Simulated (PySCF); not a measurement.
Ions at one geometry of [Y(CO)]3+

PySCF 2.14.0, RKS PBE0, Y def2-SVP with ECP28, C def2-SVP, O def2-SVP; non-relativistic Hamiltonian with scalar-relativistic core potentials where named; density fitting; no spin-orbit coupling; singlets restricted, open shells unrestricted. The geometry is relaxed for charge +3, singlet, vacuum:

```xyz
3

Y     0.0000    0.0000   -0.8300
C     0.0000    0.0000    1.6842
O     0.0000    0.0000    2.7950
```

Energies count from the relaxed state; an electron taken off or put on is at rest in vacuum. Charges and spins are Mulliken's.

| state | energy (eV) | spin squared | charge on Y1 (e) | spin on Y1 (e) | dipole about the centre of mass (D) |
| --- | --- | --- | --- | --- | --- |
| charge +3, singlet, vacuum | 0.00 | 0.00 | 2.58 | 0.00 | 5.62 |
| charge +4, doublet, vacuum | 32.46 | 0.75 | 2.79 | -0.01 | 3.36 |

**Question.** What does the state charge +2, doublet, vacuum give?

**Answer.** energy (eV) -19.20, spin squared 0.75, charge on Y1 (e) 1.80, spin on Y1 (e) 0.95, dipole about the centre of mass (D) 4.93.

With an electron taken off (doublet) the charges change, summed by element, by Y +0.21 e, C +0.40 e, O +0.40 e. The vertical ionisation energy is 32.46 eV, against −ε(HOMO) = 29.20 eV of the relaxed state. The level lies 3.3 eV too high, as is usual for semilocal functionals and global hybrids, which keep a self-interaction error.

With an electron put on (doublet) the charges change, summed by element, by Y -0.78 e, C -0.07 e, O -0.14 e. The vertical electron affinity is 19.20 eV, against −ε(LUMO) = 22.02 eV of the relaxed state.

Open shells may have lower solutions than those found.
